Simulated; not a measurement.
Geometry optimisation, DFT LDA, scalar-relativistic, plane waves, PAW.

input.yaml

```yaml
accuracy: low
crystal:
  lattice:
    - [7.67918, 0.0, 0.0]
    - [3.83959, 6.650365, 0.0]
    - [0.0, 0.0, 18.578765]
  atoms:
    - { symbol: H, position: [0.1666667, 0.1666667, 0.0538249] }
    - { symbol: H, position: [0.6666667, 0.1666667, 0.0538249] }
    - { symbol: H, position: [0.1666667, 0.6666667, 0.0538249] }
    - { symbol: H, position: [0.6666667, 0.6666667, 0.0538249] }
    - { symbol: Si, position: [0.1666667, 0.1666667, 0.1345622] }
    - { symbol: Si, position: [0.6666667, 0.1666667, 0.1345622] }
    - { symbol: Si, position: [0.1666667, 0.6666667, 0.1345622] }
    - { symbol: Si, position: [0.6666667, 0.6666667, 0.1345622] }
    - { symbol: Si, position: [-0.1666667, 0.3333333, 0.1767476] }
    - { symbol: Si, position: [0.3333333, 0.3333333, 0.1767476] }
    - { symbol: Si, position: [-0.1666667, 0.8333333, 0.1767476] }
    - { symbol: Si, position: [0.3333333, 0.8333333, 0.1767476] }
    - { symbol: Si, position: [-0.1666667, 0.3333333, 0.3033039] }
    - { symbol: Si, position: [0.3333333, 0.3333333, 0.3033039] }
    - { symbol: Si, position: [-0.1666667, 0.8333333, 0.3033039] }
    - { symbol: Si, position: [0.3333333, 0.8333333, 0.3033039] }
    - { symbol: Si, position: [0.0, 0.0, 0.3454893] }
    - { symbol: Si, position: [0.5, 0.0, 0.3454893] }
    - { symbol: Si, position: [0.0, 0.5, 0.3454893] }
    - { symbol: Si, position: [0.5, 0.5, 0.3454893] }
    - { symbol: Cl, position: [0.5, 0.0, 0.4617511] }
    - { symbol: Cl, position: [0.0, 0.5, 0.4617511] }
    - { symbol: Cl, position: [0.5, 0.5, 0.4617511] }
basis:
  ecutwfc: 420.0
kpoints:
  mp_grid: { grid: [2, 2, 1] }
hamiltonian:
  xc: lda
  pseudopotentials: { kind: paw, paw: { folder: soft_1 } }
scf:
  occupations: { method: fermi_dirac, width: 0.02 }
  lower_state_search: "off"
relax:
  f_tol: 0.08
  max_steps: 25
  adjacent_minimum: "off"
  constraints: [{ sites: [0, 1, 2, 3, 4, 5, 6, 7] }]
```

Run as:

```bash
$ dft run input.yaml --threads 1 --pin off --max-ram 3072MiB --backend cpu --events-out ev --progress --plain --runs-dir out
```

Q: Where does it end, and by what steps?

A: It converged. The threshold is loose, so the end isn't yet a minimum. Limits of this set-up: thin slab, slab without dipole correction, odd electron count without spin, PAW files made for another functional, low accuracy level. After 3 steps the energy has fallen by 0.340 eV; Cl21 moved furthest, 0.20 Å.

| step | energy less start (eV) | largest force component (eV/Å) | accepted |
| --- | --- | --- | --- |
| 0 | 0.0000 | 1.445 | yes |
| 1 | -0.3101 | 0.508 | yes |
| 2 | -0.3356 | 0.116 | yes |
| 3 | -0.3399 | 0.077 | yes |

```xyz
23
Lattice="7.6792 0.0000 0.0000 3.8396 6.6504 0.0000 0.0000 0.0000 18.5788" Properties=species:S:1:pos:R:3
H 1.920 1.108 1.000
H 5.759 1.108 1.000
H 3.840 4.434 1.000
H 7.679 4.434 1.000
Si 1.920 1.108 2.500
Si 5.759 1.108 2.500
Si 3.840 4.434 2.500
Si 7.679 4.434 2.500
Si 0.000 2.217 3.237
Si 3.840 2.217 3.234
Si 1.920 5.542 3.237
Si 5.759 5.542 3.237
Si 0.000 2.217 5.577
Si 3.840 2.217 5.570
Si 1.920 5.542 5.577
Si 5.759 5.542 5.577
Si 0.000 0.000 6.237
Si 3.840 0.001 6.318
Si 1.921 3.325 6.318
Si 5.758 3.325 6.318
Cl 3.840 0.006 8.378
Cl 1.925 3.322 8.378
Cl 5.754 3.322 8.378
```

The run took 38 s on 1 thread of Arm Neoverse V1, on a shared host, peak memory 0.81 GiB.
